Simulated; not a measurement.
`B[SiH](Cl)[SnH3]` + H₂O → `[OH][SnH3]` + `B[SiH2]Cl` at 400 K and 1 bar (formal hydrolysis of the Sn–Si bond).

Computed with an electronic-structure code on PBE0-D4/def2-TZVP structures; ΔE is electronic, products minus reactants. CCSD(T)/CBS adds triple-zeta CCSD(T) − MP2 to the extrapolated MP2 energy (def2 sets, frozen cores). This one scheme is used for every species. Elements past krypton have def2 core potentials. For Sn outer-core shells are correlated without core-valence functions, which leaves a few kJ/mol of doubt a bond.

```csv
species,CCSD(T)/CBS energy (Eh),H − E (kJ/mol),S (J/(mol·K))
`B[SiH](Cl)[SnH3]`,-991.28328,172.9,428.7
H₂O,-76.37941,69.8,198.6
`[OH][SnH3]`,-291.59405,108.6,309.2
`B[SiH2]Cl`,-776.05948,124.9,329.6
```

H − E and S are ideal-gas, rigid-rotor, harmonic terms from PBE0-D4/def2-TZVP, for one conformer and one mirror image of each species. 1 Eh = 2625.50 kJ/mol, R = 8.31446 J/(mol·K).

Question: By hand: ΔE, ΔH, ΔS and ΔG.

Answer: ΔE = (-291.59405) + (-776.05948) − (-991.28328) − (-76.37941) = 0.00916 Eh = 24.0 kJ/mol. Δ(H − E) = 108.6 + 124.9 − 172.9 − 69.8 = -9.2, so ΔH = 14.8 kJ/mol. ΔS = 309.2 + 329.6 − 428.7 − 198.6 = 11.5 J/(mol·K). ΔG = 14.8 − 400 × (11.5)/1000 = 10.2 kJ/mol.

Question: By hand: the equilibrium constant, and the temperature at which ΔG would vanish if ΔH and ΔS stayed fixed.

Answer: log₁₀ K = −ΔG/(RT ln 10) = -1.3. ΔG = 0 at ΔH/ΔS = 1287 K, though so small a ΔS makes that figure unsure.

The number of gas molecules stays the same, so ΔS is small and ΔH decides. A doubt of 5 kJ/mol in ΔE shifts log₁₀ K by 0.7 here. Other conformers and mirror images would add mixing entropy, several J/(mol·K) or more a flexible species. Modes under 60 cm⁻¹, often nearly free rotors, make the harmonic entropy too high. These are equilibria of isolated gas molecules and say nothing of rates. Largest T1 diagnostic: 0.014 (customary marks: 0.02 for closed shells, 0.045 for open ones).

Wall times of runs on species here (3 to 10 atoms): PBE0-D4/def2-TZVP relaxation (4 runs), 0.8 s to 3 min each; PBE0-D4/def2-TZVP vibrational analysis (4 runs), 0.8 s to 2 min each. They ran on 2 to 4 threads of Arm Neoverse V1 or Arm Neoverse V2 (where recorded). Some hosts were shared, and the program was a development build.
